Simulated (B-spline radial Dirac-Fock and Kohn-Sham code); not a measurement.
**The free flerovium atom: differential elastic cross section for electrons at 1.5 keV**

Calculated with a B-spline atomic structure program, using relativistic (Dirac) partial waves in the static field of the Dirac-Fock atom with Furness-McCarthy exchange, without polarisation or absorption potentials.

Input file task.json (cfg lists n, l and occupation; rrms is the nuclear radius in fm):

```json
{"items": [{
  "Z": 114,
  "q": 0,
  "cfg": [[1, 0, 2], [2, 0, 2], [2, 1, 6], [3, 0, 2], [3, 1, 6], [3, 2, 10], [4, 0, 2], [4, 1, 6], [4, 2, 10], [4, 3, 14], [5, 0, 2], [5, 1, 6], [5, 2, 10], [5, 3, 14], [6, 0, 2], [6, 1, 6], [6, 2, 10], [7, 0, 2], [7, 1, 2]],
  "A": 290,
  "rrms": 6.1036,
  "do": "elastic",
  "energies": [[1500, 0]],
  "theta": [0, 1, 2, 3, 5, 7, 10, 15, 20, 25, 30, 40, 50, 60, 70, 80, 90, 100, 110, 120, 130, 140, 150, 160, 170, 180]
}]}
```

Launch: `python xray2_run.py task.json out`

```
θ (°)  dσ/dΩ (a₀²/sr)  Sherman function
    0             265             0.000
    1             249             0.000
    2             208             0.000
    3             160             0.000
    5            84.7             0.001
    7            43.5             0.002
   10            16.9             0.005
   15            5.03             0.007
   20            2.34            -0.011
   25            1.28            -0.046
   30           0.759            -0.068
   40           0.412             0.057
   50           0.302             0.196
   60           0.134             0.124
   70          0.0517            -0.575
   80           0.149            -0.133
   90           0.213             0.100
  100          0.0987             0.323
  110         0.00548            -0.539
  120           0.123            -0.339
  130           0.259            -0.177
  140           0.153            -0.142
  150         0.00244            -0.808
  160           0.237             0.001
  170           0.811            -0.004
  180            1.13             0.000
```

Question: What integrated cross sections go with this distribution?

Answer: The total elastic cross section is 10.6 a₀², the first transport cross section 2.16 a₀² and the second, weighted with (3/2) sin²θ, 2.24 a₀². The mean deflection is ⟨1 − cos θ⟩ = 0.203, and 8.8 % of the collisions scatter beyond 90°.

On this grid of angles the cross section has minima near 70°, 110°, 150°, from interference among the few low partial waves with large phase shifts.
